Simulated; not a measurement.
One change: `O[SiH2]/C(O)=C\Cl` becomes `C/C(O)=C/Cl`.

PBE0-D4/def2-TZVP geometries, multiplicity 1. Each molecule was computed in one conformer, which needn't be the lowest.

```csv
property,`O[SiH2]/C(O)=C\Cl`
HOMO energy (B3LYP/def2-TZVPP) / eV,-6.32
size of the dipole moment (ωB97M-V/def2-TZVPP) / D,2.79
LUMO energy (PBE/def2-TZVPP) / eV,-1.12
HOMO energy (ωB97M-V/def2-TZVPP) / eV,-8.72
HOMO–LUMO gap (PBE0/def2-TZVPP) / eV,6.33
LUMO energy (ωB97M-V/def2-TZVPP) / eV,1.41
```

Task: Give the same properties after the change, and the shifts. (Best estimate.)

Result: The calculation gave: 
```json
{"property": "HOMO energy (B3LYP/def2-TZVPP) / eV", "`C/C(O)=C/Cl`": "-6.34", "shift": "-0.02"}
{"property": "size of the dipole moment (ωB97M-V/def2-TZVPP) / D", "`C/C(O)=C/Cl`": "1.19", "shift": "-1.60"}
{"property": "LUMO energy (PBE/def2-TZVPP) / eV", "`C/C(O)=C/Cl`": "-0.37", "shift": "0.75"}
{"property": "HOMO energy (ωB97M-V/def2-TZVPP) / eV", "`C/C(O)=C/Cl`": "-8.73", "shift": "-0.01"}
{"property": "HOMO–LUMO gap (PBE0/def2-TZVPP) / eV", "`C/C(O)=C/Cl`": "7.17", "shift": "0.84"}
{"property": "LUMO energy (ωB97M-V/def2-TZVPP) / eV", "`C/C(O)=C/Cl`": "2.68", "shift": "1.27"}
```

Dipoles are sizes alone; their direction can turn.

B3LYP here is the variant with VWN-RPA as its local correlation; programs differ in this.

Positive LUMOs are unbound, so they and the gaps depend on the basis.

Wall times of runs on species here (10 to 11 atoms): PBE0-D4/def2-TZVPP single point (2 runs), 1.9 to 4.1 s each; B97M-V/def2-TZVPP single point, 4.4 s; wB97M-V/def2-TZVPP single point (2 runs), 6 to 16 s each; PBE0-D4/def2-TZVP relaxation (2 runs), 14 to 36 s each; PBE0-D4/def2-TZVP vibrational analysis, 89 s. They ran on 4 threads of Arm Neoverse V1 or Intel Xeon 6975P-C. The hosts were shared, so the times are rough. The program was a development build.
